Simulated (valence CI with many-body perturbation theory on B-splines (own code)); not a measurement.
## From CI to CI+MBPT in Ac LXVI

Computed by configuration interaction combined with many-body perturbation theory (CI+MBPT): six valence electrons over a frozen Dirac-Fock core [Ar], a basis of 7 s, 7 p, 8 d, 6 f, 4 g, 1 h functions for each j, with the one-electron correlation potential Σ1 (screened to all orders), the two-electron term Σ2, the three-electron term Σ3, Breit, model QED; selected single and double excitations, second order for the rest, scaled by the run's own slope (own B-spline code, finite nucleus).

The last digits are not significant, and no measured levels were compared; by estimate large intervals hold to a few tenths of a per cent, small ones and those within an open d or f shell to about a per cent. Core correlation moves these levels by up to 20000 cm⁻¹, and in measured spectra 5 to 20 % of such shifts remained as error; rates that hang on mixing are uncertain with them. Among the levels kept, up to 810 cm⁻¹ of a level comes from second order outside the variational space, and about a tenth of that is noise between levels of different J, which matters for small intervals. The list stops below the first excitations out of the core. Only levels of the ground parity were solved; by the run's estimate the other parity begins above the list, which can be wrong where configurations are misplaced.

Each rung adds one term. CI alone is the Dirac-Coulomb CI over the frozen core; QED comes last and gives the full result, which names the levels. Energies are above (3d3/2^4 3d5/2^2) J=4 on the same rung, in cm⁻¹.

Levels are named by their leading jj configuration (3d3/2^4 stands for four electrons in 3d with j = 3/2), which in mixed levels can hold well under half, so a name can repeat and another be missing. Letters in brackets count levels of one name in rising energy.

| Level | CI alone | Σ1 | Σ2 | Σ3 | Breit | QED | Full |
| --- | --- | --- | --- | --- | --- | --- | --- |
| (3d3/2^4 3d5/2^2) J=2 | 80204 | +33 | -4174 | -1012 | +11227 | +5 | 86284 |
| (3d3/2^4 3d5/2^2) J=0 | 277416 | +141 | -7578 | -584 | +24195 | +46 | 293637 |
| (3d3/2^3 3d5/2^3) J=3 [a] | 1297170 | +3444 | +6511 | +1380 | -18553 | +3442 | 1293400 |
| (3d3/2^3 3d5/2^3) J=4 [a] | 1305200 | +3423 | +7765 | +1096 | -26119 | +3416 | 1294780 |
| (3d3/2^3 3d5/2^3) J=1 [a] | 1344570 | +3461 | +4339 | +854 | -9601 | +3433 | 1347050 |
| (3d3/2^3 3d5/2^3) J=6 | 1404790 | +3457 | +9769 | -1204 | -54976 | +3423 | 1365260 |
| (3d3/2^3 3d5/2^3) J=5 | 1397750 | +3452 | +7536 | +154 | -42137 | +3419 | 1370180 |
| (3d3/2^3 3d5/2^3) J=2 [a] | 1464210 | +3479 | +1713 | -831 | -20539 | +3419 | 1451450 |
| (3d3/2^3 3d5/2^3) J=3 [b] | 1483350 | +3492 | +2354 | +981 | -27451 | +3429 | 1466150 |
| (3d3/2^3 3d5/2^3) J=0 | 1566130 | +3492 | -2373 | +2737 | -20552 | +3391 | 1552830 |
| (3d3/2^3 3d5/2^3) J=4 [b] | 1632890 | +3553 | +1317 | -412 | -28946 | +3443 | 1611850 |
| (3d3/2^3 3d5/2^3) J=1 [b] | 1627460 | +3547 | -2074 | +1515 | -5962 | +3433 | 1627920 |
| (3d3/2^3 3d5/2^3) J=2 [b] | 1643030 | +3578 | -1621 | +1102 | -16835 | +3467 | 1632720 |
| (3d3/2^3 3d5/2^3) J=3 [c] | 1645470 | +3534 | -992 | +581 | -18818 | +3417 | 1633200 |
| (3d3/2^2 3d5/2^4) J=2 | 2647170 | +6882 | +12077 | +743 | -37491 | +6865 | 2636240 |
| (3d3/2^2 3d5/2^4) J=0 | 2667870 | +6874 | +11155 | +2262 | -31288 | +6832 | 2663700 |

The middle columns are the shifts that each term adds.

(1) How does the ionisation energy move along the ladder, and which term matters most?

Answers

(1) CI alone 7421.9, + Σ1 7424.1, + Σ2 7437.7, + Σ3 7438.0, + Breit 7433.8, + QED 7433.8 eV. The largest step is Σ2, 13.6 eV. NIST lists 7430 ± 30 eV (theoretical).

The calculation behind this needed 3.3 min (wall time) on one thread of Intel Xeon at 2.3 GHz. The host was shared with other jobs, which can slow a run.
